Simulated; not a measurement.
Cost and result for the atomization energy of C6H12O, SMILES `C=COCCCC` (19 atoms, 18 bonds).

```xyz
19

C    -2.6016   -0.4029    1.8103
C    -2.3203    0.8300    1.3973
O    -1.3412    1.2242    0.5673
C    -0.4869    0.2154    0.0647
C     0.5390    0.8680   -0.8305
C     1.4648   -0.1319   -1.5104
C     2.3546   -0.9103   -0.5533
H    -2.0429   -1.2775    1.5073
H    -3.4337   -0.5458    2.4854
H    -2.9041    1.6855    1.7211
H    -0.0157   -0.3083    0.9053
H    -1.0796   -0.5207   -0.4961
H     0.0075    1.4533   -1.5868
H     1.1257    1.5783   -0.2380
H     0.8681   -0.8304   -2.1088
H     2.0936    0.4111   -2.2223
H     1.7764   -1.5539    0.1139
H     3.0518   -1.5509   -1.0978
H     2.9445   -0.2332    0.0713
```

Charge 0, multiplicity 1. All single points use the PBE0-D4/def2-TZVP geometry. It is a higher conformer; a search finds a lower one. Program: an electronic-structure code. All runs use 2 threads of an AMD EPYC 7R13 on a shared host and a share of an NVIDIA H100 80 GB. Times are those of one run each, without the atoms' runs, and a repeat can differ threefold. Electronic energies, without spin–orbit coupling; frozen cores. CCSD(T)/CBS adds CCSD(T) − MP2 in def2-TZVPP to the MP2 limit, and its time is that of the two runs behind it. T1 = 0.011. B3LYP takes the VWN-RPA correlation (the form of Gaussian; ORCA's B3LYP/G).

CCSD(T)/CBS is a level of theory with its own doubt, some kJ/mol a heavy atom from the limit and from the frozen cores, so smaller differences don't rank the functionals.

| level | functions | wall time |
| --- | --- | --- |
| BLYP-D4/def2-TZVPP | 385 | 2.6 s |
| r2SCANh-D4/def2-TZVPP | 385 | 3.7 s |
| CCSD(T)/def2-SVP | 158 | 4 s |
| r2SCAN-D4/def2-TZVPP (with forces) | 385 | 4.4 s |
| PBE-D4/def2-TZVPP (with forces) | 385 | 4.6 s |
| revPBE-D4/def2-TZVPP | 385 | 5.5 s |
| B3LYP-D4/def2-TZVPP (with forces) | 385 | 6 s |
| CAM-B3LYP-D4/def2-TZVPP | 385 | 6.5 s |
| ωB97X-V/def2-TZVPP | 385 | 6.5 s |
| MP2/def2-QZVPP | 759 | 7 s |
| ωB97M-V/def2-TZVPP (with forces) | 385 | 9 s |
| CCSD(T)/def2-TZVPP | 385 | 31 s |
| CCSD(T)/CBS(def2) | – | 38 s |

Problem. What atomization energy does each give, and how far from CCSD(T)/CBS? (Estimate.)

Solution. The calculation gave: 
| level | atomization (kJ/mol) | difference from CCSD(T)/CBS | per bond |
| --- | --- | --- | --- |
| BLYP-D4/def2-TZVPP | 7677.1 | -11.2 | -0.6 |
| r2SCANh-D4/def2-TZVPP | 7678.0 | -10.3 | -0.6 |
| CCSD(T)/def2-SVP | 7396.4 | -291.9 | -16.2 |
| r2SCAN-D4/def2-TZVPP (with forces) | 7715.5 | 27.2 | 1.5 |
| PBE-D4/def2-TZVPP (with forces) | 7867.4 | 179.1 | 9.9 |
| revPBE-D4/def2-TZVPP | 7688.8 | 0.5 | 0.0 |
| B3LYP-D4/def2-TZVPP (with forces) | 7700.6 | 12.3 | 0.7 |
| CAM-B3LYP-D4/def2-TZVPP | 7734.4 | 46.1 | 2.6 |
| ωB97X-V/def2-TZVPP | 7699.4 | 11.1 | 0.6 |
| MP2/def2-QZVPP | 7716.6 | 28.3 | 1.6 |
| ωB97M-V/def2-TZVPP (with forces) | 7713.2 | 24.9 | 1.4 |
| CCSD(T)/def2-TZVPP | 7520.0 | -168.3 | -9.4 |
| CCSD(T)/CBS(def2) | 7688.3 | 0.0 | 0.0 |

At CCSD(T), def2-SVP lies −291.9 kJ/mol from the extrapolated value and def2-TZVPP −168.3 kJ/mol: correlation converges slowly with the basis, and small sets miss more of it in the bonded molecule than in its fragments. Leaving LDA and LC-ωPBE aside and taking each functional with its dispersion term where it has one, the values, not all of them listed here, spread over 369.9 kJ/mol, from BHLYP-D4 to PBE-D4. LDA lies +965.0 kJ/mol from PBE without D4, its usual overbinding. From r2SCAN to r2SCAN0 (25 % exact exchange), in def2-TZVPP and without D4, the atomization energy moves by −92.0 kJ/mol: exact exchange takes away binding that semilocal exchange gives to molecules.
